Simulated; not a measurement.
Results of a calculation; reference values are marked as such.
Species: the neptunium ion Np75+. Configuration: [Ar]. Level of theory: scalar-relativistic Kohn-Sham, exchange-only LDA, spin-polarised, spherical densities, point nucleus (a radial shooting solver on a logarithmic mesh with Libxc functionals).

Radial electron density D(r) = 4 pi r^2 rho(r):

```
   r/bohr * D(r) (the largest magnitude, 168, reaches the edge; | marks zero)
0.0006681 |    *
0.0007413 |    *
0.0008291 |     *
  0.00092 |      *
 0.001021 |       *
 0.001142 |        *
 0.001267 |         *
 0.001406 |           *
 0.001572 |            *
 0.001745 |              *
 0.001952 |                *
 0.002165 |                  *
 0.002403 |                    *
 0.002688 |                       *
 0.002982 |                         *
 0.003309 |                            *
 0.003701 |                              *
 0.004107 |                                 *
 0.004593 |                                   *
 0.005097 |                                     *
 0.005656 |                                       *
 0.006326 |                                         *
 0.007019 |                                          *
 0.007851 |                                           *
 0.008711 |                                           *
 0.009666 |                                          *
  0.01081 |                                         *
    0.012 |                                        *
  0.01331 |                                       *
  0.01489 |                                      *
  0.01652 |                                     *
  0.01848 |                                     *
   0.0205 |                                      *
  0.02275 |                                        *
  0.02545 |                                            *
  0.02824 |                                               *
  0.03133 |                                                  *
  0.03505 |                                                     *
  0.03889 |                                                      *
  0.04349 |                                                     *
  0.04826 |                                                 *
  0.05355 |                                           *
   0.0599 |                                    *
  0.06646 |                             *
  0.07434 |                       *
  0.08249 |                     *
  0.09153 |                    *
   0.1024 |                      *
   0.1136 |                       *
    0.126 |                        *
    0.141 |                      *
   0.1564 |                   *
    0.175 |              *
   0.1942 |         *
   0.2154 |     *
    0.241 |  *
   0.2674 |*
   0.2967 *
   0.3318 *
   0.3682 *
   0.4118 *
    0.457 *
```

D(r) has 3 maxima, at r = 0.00837, 0.0386, 0.125 bohr, and minima at 0.0172, 0.0886 bohr, inside which lie 1.85, 10.36 electrons.

The calculation behind this took 0.14 s of wall time on one thread (processor not recorded).
